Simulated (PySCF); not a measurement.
Compound: C₆H₁₄OSi.
Atom-mapped SMILES: `[CH2:1]=[C:2]([O:3][SiH3:4])[C:5]([CH3:6])([CH3:7])[CH3:8]` (hydrogens: H9, H10 on C1; H11, H12, H13 on Si4; H14, H15, H16 on C6; H17, H18, H19 on C7; H20, H21, H22 on C8)

Torsions of this conformer, `[CH2:1]=[C:2]([O:3][SiH3:4])[C:5]([CH3:6])([CH3:7])[CH3:8]`: C1–C2–O3–Si4 -1°, C1–C2–C5–C6 -121°.

The closed-shell ground state was solved at several levels (PySCF, density fitting, gas phase, non-relativistic). The structure is a single PBE0-D3(BJ)/def2-SVP conformer in the gas phase; no vibrational or solvent corrections.

| level | basis functions | total energy (Eh) | HOMO (eV) | LUMO (eV) | gap (eV) | dipole (D) |
| --- | --- | --- | --- | --- | --- | --- |
| PBE0/pcSseg-1 | 213 | -601.2482 | -6.75 | 0.37 | 7.12 | 0.18 |
| wB97X-D/def2-SVPD | 279 | -601.3890 | -8.63 | 1.90 | 10.53 | 0.09 |

What might HF/pcSseg-1 (213 basis functions) give for the same quantities?

Total energy -599.0988 Eh, HOMO -9.31 eV, LUMO 3.62 eV, gap 12.93 eV, dipole 0.21 D.

Over all these levels, which gives the widest orbital gap and which the narrowest?

HF/pcSseg-1 (Hartree–Fock, all exact exchange) has the widest, 12.93 eV, and PBE0/pcSseg-1 (global hybrid, 25 % exact exchange) the narrowest, 7.12 eV. The two share the basis. From the narrowest to the widest the HOMO moves by -2.56 eV and the LUMO by +3.25 eV.

How far do the dipole and the HOMO energy spread over the levels?

The dipole runs from 0.09 to 0.21 D (mean 0.16 D) and the HOMO from -9.31 to -6.75 eV.

wB97X-D is run here without its empirical dispersion term; that term would change no orbital, density or response property at a fixed geometry.

Wall time of the runs with 22 atoms in the input: HF/pcSseg-1 NMR shielding, 35 s; PBE0/pcSseg-1 NMR shielding, 89 s; TDDFT wB97X-D/def2-SVPD, 5.6 min. They ran on one thread of Arm Neoverse N1. This isn't a like-for-like benchmark. The hosts were shared, so the times are rough.
